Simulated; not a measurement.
Species: H₂F₂ (charge 0, singlet). SMILES: F.F
Coordinates optimised at B3LYP-D3(BJ)/def2-TZVP:
```
F
H 1 0.9278
H 1 1.8048 2 113.32
F 3 0.9318 1 165.24 2 0.00
```

Atomisation energy built up term by term with the program (kcal/mol; UHF references for open shells; valence terms freeze the core; atomic spin-orbit terms are left out). CBS marks a two-point X^-3 extrapolation of the correlation energy; Hartree-Fock from the larger set.

```tsv
term	basis	kcal/mol
Hartree-Fock	aug-cc-pVQZ	196.86
CCSD correlation	CBS(aug-cc-pVTZ,aug-cc-pVQZ)	87.05
(T)	CBS(aug-cc-pVTZ,aug-cc-pVQZ)	4.68
CCSDT - CCSD(T)	cc-pVDZ	0.02
core correlation	cc-pwCVTZ	0.44
scalar relativity (X2C)	cc-pVTZ-DK against cc-pVTZ	-0.42
sum: De		288.6
```

(T) makes 1.6 % of the CCSD(T) atomisation energy; under 5 % is typical of single-reference molecules.
